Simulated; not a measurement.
Values are calculated unless marked as measured or tabulated.
Ionisation of neutral astatine, [Hg] 6p5, to At+, [Hg] 6p4, under several functionals. Scalar-relativistic Kohn-Sham, spin-polarised, spherical densities, point nucleus; open shells are filled with parallel spins first (spin-orbit coupling, left out, can overturn this in heavy ions); a radial shooting solver on a logarithmic mesh with Libxc functionals. The NIST Atomic Spectra Database gives 9.318 eV (measured). Rank these functionals by the error of their Delta-SCF ionisation energy: PBEsol; exchange-only B88; HCTH/407; BP86.

Answer. From best to worst: exchange-only B88 8.937 eV (-0.380); HCTH/407 9.959 eV (+0.641); PBEsol 9.989 eV (+0.671); BP86 10.113 eV (+0.796). Open shells are spherical and high-spin; term and fine-structure splittings are not resolved. Spin-orbit splitting is averaged out at the scalar-relativistic level.

Time and hardware: 8 timed runs behind this took 0.34 to 0.36 s of wall time each (median 0.34 s), on one thread (processor not recorded).
